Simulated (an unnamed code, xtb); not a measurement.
## C6H8Se: which of two isomers lies lower

Structure X is `C=CC1=CCC[Se]1`, a singlet and structure Y is `Cc1cc[se]c1C`, a singlet. Both are isolated molecules in the gas phase, relaxed with PBE-D3(BJ)/def2-SVP; the shapes shown needn't be the lowest conformers.

X (Å):

```yaml
atoms:
  - { symbol: C, position_ang: [1.0095, -2.4656, -2.4488] }
  - { symbol: C, position_ang: [0.1047, -1.6752, -1.8294] }
  - { symbol: C, position_ang: [0.3140, -0.9443, -0.5910] }
  - { symbol: C, position_ang: [-0.5907, -0.1305, 0.0177] }
  - { symbol: C, position_ang: [-0.2077, 0.4500, 1.3518] }
  - { symbol: C, position_ang: [1.3238, 0.4682, 1.4478] }
  - { symbol: Se, position_ang: [1.9640, -1.0974, 0.4048] }
  - { symbol: H, position_ang: [2.0266, -2.6014, -2.0453] }
  - { symbol: H, position_ang: [0.7639, -2.9948, -3.3813] }
  - { symbol: H, position_ang: [-0.9001, -1.5548, -2.2731] }
  - { symbol: H, position_ang: [-1.5901, 0.0343, -0.4165] }
  - { symbol: H, position_ang: [-0.6385, -0.1866, 2.1624] }
  - { symbol: H, position_ang: [-0.6234, 1.4689, 1.5054] }
  - { symbol: H, position_ang: [1.7503, 1.3745, 0.9738] }
  - { symbol: H, position_ang: [1.7028, 0.3883, 2.4836] }
```

Y (Å):

```yaml
atoms:
  - { symbol: C, position_ang: [-2.0518, -1.6556, 2.5851] }
  - { symbol: C, position_ang: [-0.8997, -1.6539, 1.6137] }
  - { symbol: C, position_ang: [-0.5007, -2.8059, 0.8507] }
  - { symbol: C, position_ang: [0.5759, -2.6252, 0.0121] }
  - { symbol: C, position_ang: [-0.1275, -0.5238, 1.3835] }
  - { symbol: C, position_ang: [-0.2897, 0.8220, 2.0215] }
  - { symbol: Se, position_ang: [1.2219, -0.8746, 0.1183] }
  - { symbol: H, position_ang: [-1.7189, -1.4204, 3.6188] }
  - { symbol: H, position_ang: [-2.5547, -2.6412, 2.6124] }
  - { symbol: H, position_ang: [-2.8167, -0.8956, 2.3177] }
  - { symbol: H, position_ang: [-1.0245, -3.7707, 0.9330] }
  - { symbol: H, position_ang: [1.0428, -3.3604, -0.6543] }
  - { symbol: H, position_ang: [0.4520, 1.5572, 1.6547] }
  - { symbol: H, position_ang: [-1.3000, 1.2421, 1.8240] }
  - { symbol: H, position_ang: [-0.1789, 0.7607, 3.1262] }
```

Quicker runs give these differences E(Y) − E(X): GFN2-xTB −76.6 kJ/mol; HF/STO-3G −79.1 kJ/mol (at GFN2-xTB geometries); r2SCAN-D4/def2-SVP −79.1 kJ/mol (at GFN2-xTB geometries).

Q: Estimate E(Y) − E(X) at the level CCSD(T)/def2-SVP + ΔMP2/def2-TZVPP.

A: Calculated at CCSD(T)/def2-SVP + ΔMP2/def2-TZVPP: E(Y) − E(X) = −64.8 kJ/mol, so structure Y lies lower.

Level by level:

| level | geometry | E(Y) − E(X) (kJ/mol) | departure from the last row (kJ/mol) | job, with rough time for the two |
| --- | --- | --- | --- | --- |
| GFN2-xTB | GFN2-xTB | −76.6 | −11.8 | optimisation |
| HF/STO-3G | GFN2-xTB | −79.1 | −14.3 | single point, 0.76 s |
| r2SCAN-D4/def2-SVP | GFN2-xTB | −79.1 | −14.3 | single point, 4.3 s |
| PBE-D3(BJ)/def2-SVP | PBE-D3(BJ)/def2-SVP | −75.5 | −10.7 | optimisation, 30 s |
| HF/def2-SVP | PBE-D3(BJ)/def2-SVP | −53.9 | +10.9 | part of the CCSD(T) run |
| MP2/def2-SVP | PBE-D3(BJ)/def2-SVP | −87.9 | −23.1 | part of the CCSD(T) run |
| CCSD(T)/def2-SVP | PBE-D3(BJ)/def2-SVP | −67.4 | −2.6 | single point |
| CCSD(T)/def2-SVP + ΔMP2/def2-TZVPP | PBE-D3(BJ)/def2-SVP | −64.8 |  | single point, 94 s |

As drawn, Y has 3 C∷C, 2 C∷Se in place of 2 C=C, 1 C–C, 2 C–Se (∷ is an aromatic bond). Structure X has a 5-membered ring, Y a 5-membered ring (with an aromatic ring).

None of the levels shown reverses the order. The largest departure from CCSD(T)/def2-SVP + ΔMP2/def2-TZVPP is that of MP2/def2-SVP, 23.1 kJ/mol. The last row adds to CCSD(T) the change of the MP2 difference between the two basis sets, here +2.6 kJ/mol.

With thermal terms from frequencies at re-optimised GFN2-xTB minima (ideal gas, soft modes damped towards free rotors, one conformer each, 298.15 K, 1 atm): on the last row, ΔE + ΔZPE = −64.2, ΔH = −63.0, ΔG = −65.6 kJ/mol.

The correlated steps freeze 15 core orbitals; the filled d shell of Se is correlated, in a basis made for valence electrons. Codes used: unnamed code, xtb 6.7.1; the last row on 2 threads of Intel(R) Xeon(R) 6975P-C (Granite Rapids) on a shared host.
